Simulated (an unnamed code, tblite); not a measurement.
Forces on Be(nPr)2 (C₆H₁₄Be) at its PBE-D4/def2-SVP geometry. Total charge 0; singlet.

The xTB rows come from tblite. Another isomer (singlet) lies 0.33 eV lower at PBE0-D4/def2-TZVP; other spin states weren't run for this one.

GFN1-xTB (tblite), largest force 0.91 eV/Å:

```xyz
21
positions Å, forces eV/Å
Be    0.000   -0.002    0.002    0.000    0.000    0.001
C    -1.257   -1.083   -0.318   -0.700   -0.345    0.475
C    -1.329   -1.693   -1.736    0.323    0.002   -0.620
C    -2.501   -2.659   -1.932   -0.614   -0.412    0.138
C     1.257    1.080    0.321    0.700    0.343   -0.476
C     1.329    1.695    1.736   -0.324    0.000    0.620
C     2.501    2.661    1.929    0.614    0.411   -0.139
H    -2.227   -0.575   -0.092    0.376   -0.532   -0.271
H    -1.210   -1.912    0.432   -0.249    0.290   -0.593
H    -0.379   -2.225   -1.968   -0.479    0.173    0.207
H    -1.399   -0.881   -2.494   -0.080   -0.353    0.414
H    -3.472   -2.151   -1.752    0.553   -0.193   -0.093
H    -2.528   -3.082   -2.958    0.141    0.313    0.525
H    -2.441   -3.509   -1.219    0.047    0.473   -0.354
H     1.211    1.907   -0.432    0.248   -0.288    0.594
H     2.227    0.571    0.097   -0.376    0.533    0.270
H     1.398    0.885    2.497    0.080    0.352   -0.415
H     0.378    2.228    1.966    0.478   -0.174   -0.207
H     2.442    3.508    1.214   -0.047   -0.472    0.356
H     2.528    3.087    2.954   -0.141   -0.314   -0.524
H     3.472    2.151    1.751   -0.552    0.194    0.092
```

GFN2-xTB (tblite), largest force 0.70 eV/Å:

```
Be 0.000 0.000 0.001
C -0.509 -0.266 0.308
C 0.258 0.036 -0.408
C -0.506 -0.348 0.091
C 0.510 0.265 -0.309
C -0.259 -0.034 0.409
C 0.507 0.348 -0.093
H 0.354 -0.534 -0.278
H -0.256 0.268 -0.592
H -0.536 0.209 0.234
H -0.076 -0.397 0.472
H 0.612 -0.237 -0.111
H 0.103 0.314 0.604
H 0.035 0.524 -0.410
H 0.255 -0.266 0.593
H -0.354 0.535 0.277
H 0.076 0.395 -0.473
H 0.536 -0.210 -0.233
H -0.035 -0.523 0.411
H -0.103 -0.316 -0.603
H -0.612 0.238 0.110
```

PBE-D4/def2-TZVP (unnamed code), largest force 0.37 eV/Å:

```
Be 0.000 0.000 0.000
C -0.284 -0.140 0.192
C 0.192 0.065 -0.205
C -0.223 -0.175 -0.015
C 0.285 0.139 -0.193
C -0.192 -0.064 0.206
C 0.223 0.175 0.014
H 0.243 -0.125 -0.078
H -0.002 0.198 -0.204
H -0.249 0.133 0.076
H 0.007 -0.204 0.209
H 0.264 -0.117 -0.045
H 0.020 0.117 0.259
H 0.001 0.230 -0.181
H 0.002 -0.197 0.205
H -0.243 0.126 0.077
H -0.007 0.204 -0.209
H 0.249 -0.133 -0.076
H -0.001 -0.229 0.182
H -0.021 -0.118 -0.258
H -0.264 0.117 0.045
```

Wall-clock times with 21 atoms in the input: PBE-D4/def2-TZVP single point in the unnamed code, 1.9 s on 4 threads, on Intel Xeon 6975P-C. The times give a sense of scale. The hosts were shared, so the times are rough. The unnamed code was a development build.
